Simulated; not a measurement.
Question: The mean radii <r> (bohr) of the occupied orbitals of an atom or ion are listed with their occupations. All-electron calculation, scalar-relativistic Kohn-Sham, r2SCAN, spin-polarised, spherical densities, finite nucleus; meta-GGA in the generalised Kohn-Sham scheme; Fermi nuclear charge, rms radius of each element as measured or else 0.836 A^(1/3) + 0.57 fm. Program: a radial shooting solver on a logarithmic mesh with Libxc functionals.

| orbital | occ. | <r> |
|---|---|---|
| 1s up | 1 | 0.01016 |
| 1s down | 1 | 0.01016 |
| 2s up | 1 | 0.04261 |
| 2s down | 1 | 0.04261 |
| 2p up | 3 | 0.04255 |
| 2p down | 3 | 0.04255 |
| 3s up | 1 | 0.1110 |
| 3s down | 1 | 0.1110 |
| 3p up | 3 | 0.1201 |
| 3p down | 3 | 0.1201 |
| 3d up | 5 | 0.1108 |
| 3d down | 5 | 0.1108 |
| 4s up | 1 | 0.2370 |
| 4s down | 1 | 0.2370 |
| 4p up | 3 | 0.2644 |
| 4p down | 3 | 0.2644 |
| 4d up | 5 | 0.2731 |
| 4d down | 5 | 0.2731 |
| 4f up | 7 | 0.2601 |
| 4f down | 7 | 0.2601 |
| 5s up | 1 | 0.4715 |
| 5s down | 1 | 0.4715 |
| 5p up | 3 | 0.5426 |
| 5p down | 3 | 0.5426 |
| 5d up | 5 | 0.6138 |
| 5d down | 5 | 0.6138 |
| 6s up | 1 | 0.9794 |
| 6s down | 1 | 0.9781 |
| 5f up | 7 | 0.7521 |
| 5f down | 7 | 0.7512 |
| 6p up | 3 | 1.237 |
| 6p down | 3 | 1.230 |
| 7s up | 1 | 2.604 |
| 6d up | 5 | 1.932 |
| 6d down | 4 | 1.927 |

Name the element and its charge. Open shells, if any, are filled with parallel spins first.

Answer: Z = 110, darmstadtium, charge 0: Ds in [Rn] 5f14 6d9 7s1. The 1s radius gives Z: for a bare nucleus <r> = (2 gamma + 1)/(2Z) with gamma = sqrt(1 - (Z/c)^2), 0.009967 bohr for Z = 110, and screening makes it slightly larger (0.01016 here). The occupations add up to 110, and the charge is Z minus that.

The calculation behind this took 0.34 s of wall time on one thread (processor not recorded).
